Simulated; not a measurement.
Reaction (substitution at a C–Si bond): `N#C[SiH2][GaH2]` + `C=N` → `C=NC#N` + `[SiH3][GaH2]`

Isolated molecules relaxed with PBE0-D4/def2-TZVP; ΔE leaves out vibrations. CCSD(T)/CBS is the MP2 limit (def2-TZVPP, def2-QZVPP) plus CCSD(T) − MP2 in def2-TZVPP, frozen cores. This one scheme is used for every species. DFT in def2-TZVPP. B3LYP here is the variant with VWN-RPA as its local correlation; programs differ in this. For Ga outer-core shells are correlated without core-valence functions, which leaves a few kJ/mol of doubt a bond. Scalar relativity is left out up to krypton.

| level | ΔE (kcal/mol) |
| --- | --- |
| PBE-D4 | 14.5 |
| B2PLYP | 18.5 |
| BLYP | 15.7 |
| r2SCAN | 15.8 |
| B3LYP | 16.7 |
| MP2/def2-SVP | 17.1 |
| HF/def2-TZVPP | 19.9 |
| CCSD/def2-TZVPP | 20.8 |

Problem. What does CCSD(T)/CBS give? (Best estimate.)

Solution. The program gave: +20.9 kcal/mol. The listed levels differ from it by -6.4, -2.4, -5.2, -5.1, -4.2, -3.8, -1.0, -0.1 kcal/mol.

Largest T1 diagnostic among the species: 0.016.

From BLYP to BHLYP (50 % exact exchange), in def2-TZVPP and without D4, ΔE moves by +2.5 kcal/mol. Leaving LDA and LC-ωPBE aside and taking each functional with its dispersion term where it has one, the values, not all of them listed here, spread over 5.2 kcal/mol, from PBE-D4 to ωB97M-V. LDA lies −2.8 kcal/mol from PBE without D4.

CCSD(T)/CBS has its own doubt, a few kJ/mol and more with outer-core shells, so smaller differences from it don't rank the levels.

Wall-clock times of runs on species here (5 to 8 atoms): CCSD(T)/def2-SVP single point (4 runs), 0.6 to 6.5 s each; PBE0-D4/def2-TZVPP single point (4 runs), 0.8 to 4.4 s each; PBE0-D4/def2-TZVP relaxation (4 runs), 7.5 s to 2.6 min each; PBE0-D4/def2-TZVP vibrational analysis (4 runs), 11 s to 2.8 min each. They ran on 2 threads of Arm Neoverse V1 or Arm Neoverse V2 (where recorded). Some hosts were shared, and the program was a development build.
